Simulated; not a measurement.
Results of a calculation; reference values are marked as such.
All-electron atom: Ce V in [Kr] 4d10 5s1 5p6 6s1 (not the ground configuration).

Code: a radial shooting solver on a logarithmic mesh with Libxc functionals. Model: Dirac Kohn-Sham, BLYP, spin-unpolarised, spherical densities, finite nucleus; Fermi nuclear charge, rms radius 4.8771 fm.

Energy parts (eV):
| part | energy |
|---|---|
| total | -241118.70 |
| kinetic | 258685.23 |
| electron-nucleus | -584559.32 |
| Hartree | 90442.54 |
| exchange-correlation | -5687.15 |

Orbitals (lengths in bohr, moments of r in powers of bohr; <r^-3> diverges for s and p1/2; r(max) is where P^2 peaks):
| orbital | occ. | eigenvalue (eV) | <r> | r(max) | <1/r> | <r^-3> |
|---|---|---|---|---|---|---|
| 1s1/2 | 2 | -40287.98 | 0.02457 | 0.01574 | 63.34 | - |
| 2s1/2 | 2 | -6492.079 | 0.1047 | 0.08922 | 14.93 | - |
| 2p1/2 | 2 | -6132.939 | 0.08794 | 0.06797 | 14.92 | - |
| 2p3/2 | 4 | -5686.224 | 0.09415 | 0.07323 | 13.51 | 7088 |
| 3s1/2 | 2 | -1439.669 | 0.2784 | 0.2549 | 5.387 | - |
| 3p1/2 | 2 | -1287.505 | 0.2681 | 0.2416 | 5.301 | - |
| 3p3/2 | 4 | -1199.749 | 0.2803 | 0.2530 | 4.951 | 1430 |
| 3d3/2 | 4 | -933.4304 | 0.2514 | 0.2033 | 4.816 | 234.4 |
| 3d5/2 | 6 | -914.5905 | 0.2552 | 0.2066 | 4.727 | 213.2 |
| 4s1/2 | 2 | -331.9993 | 0.6350 | 0.5924 | 2.243 | - |
| 4p1/2 | 2 | -275.3270 | 0.6529 | 0.6013 | 2.142 | - |
| 4p3/2 | 4 | -256.2136 | 0.6795 | 0.6254 | 2.027 | 312.7 |
| 4d3/2 | 4 | -162.9270 | 0.7300 | 0.6447 | 1.817 | 43.01 |
| 4d5/2 | 6 | -159.5356 | 0.7392 | 0.6525 | 1.789 | 38.78 |
| 5s1/2 | 1 | -83.8188 | 1.439 | 1.332 | 0.9304 | - |
| 5p1/2 | 2 | -66.8810 | 1.570 | 1.434 | 0.8451 | - |
| 5p3/2 | 4 | -63.4432 | 1.631 | 1.490 | 0.8073 | 56.33 |
| 5d3/2 | 0 | -39.1074 | 2.040 | 1.808 | 0.6359 | 5.842 |
| 5d5/2 | 0 | -38.6497 | 2.062 | 1.828 | 0.6284 | 5.280 |
| 6s1/2 | 1 | -31.7774 | 3.018 | 2.880 | 0.4327 | - |
| 6p1/2 | 0 | -26.6072 | 3.353 | 3.202 | 0.3893 | - |
| 6p3/2 | 0 | -25.7683 | 3.451 | 3.306 | 0.3771 | 13.91 |
| 7s1/2 | 0 | -16.4993 | 5.306 | 5.356 | 0.2501 | - |

The highest occupied level is 6s1/2 at -31.777 eV. The configuration is held as typed, so some empty levels lie below it. The electron density at the nucleus is 3.83e+05 e/bohr^3.

The calculation behind this took 0.11 s of wall time on one thread (processor not recorded).
